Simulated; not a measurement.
Fr7+, configuration [Hg]. Calculated with a radial shooting solver on a logarithmic mesh with Libxc functionals: scalar-relativistic Kohn-Sham, SCAN, spin-polarised, spherical densities, finite nucleus; meta-GGA in the generalised Kohn-Sham scheme; Fermi nuclear charge, rms radius 5.6951 fm.

Unscreened Slater integrals over Kohn-Sham orbitals (hartree). They are taken over the spin-up orbitals.

| integral | value |
|---|---|
| F0(6s,6s) | 0.56003 |
| F0(6s,5d) | 0.65058 |
| G2(6s,5d) | 0.12321 |
| F0(6s,5p) | 0.67272 |
| G1(6s,5p) | 0.061156 |
| F0(6s,5s) | 0.68477 |
| G0(6s,5s) | 0.037104 |
| F0(5d,5d) | 0.88943 |
| F2(5d,5d) | 0.47291 |
| F4(5d,5d) | 0.32099 |
| F0(5d,5p) | 0.96301 |
| F2(5d,5p) | 0.50206 |
| G1(5d,5p) | 0.62238 |
| G3(5d,5p) | 0.39178 |
| F0(5d,5s) | 1.0026 |
| G2(5d,5s) | 0.43301 |
| F0(5p,5p) | 1.0639 |
| F2(5p,5p) | 0.57622 |
| F0(5p,5s) | 1.1223 |
| G1(5p,5s) | 0.75008 |
| F0(5s,5s) | 1.1957 |

The run behind this took 0.34 s (wall time) on one thread (processor not recorded).
